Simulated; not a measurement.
The gradient vanishes at this geometry of H2Sb.

```xyz
3

Sb    -0.0881     0.8045    -0.1151
H     -1.1669    -0.5335     0.0670
H      1.2550    -0.2710     0.0481
```
Charge 0, spin multiplicity 2.

Task: A frequency calculation with PBE-D3(BJ)/def2-TZVP with def2 ECPs, unrestricted follows. What does it show?

Result: Minimum. Harmonic wavenumbers (cm⁻¹): 808, 1874, 1882. The finite-difference Hessian keeps the D3 coordination weights fixed. At this point <S²> = 0.75. Spin–orbit coupling is left out, which matters for heavy atoms.
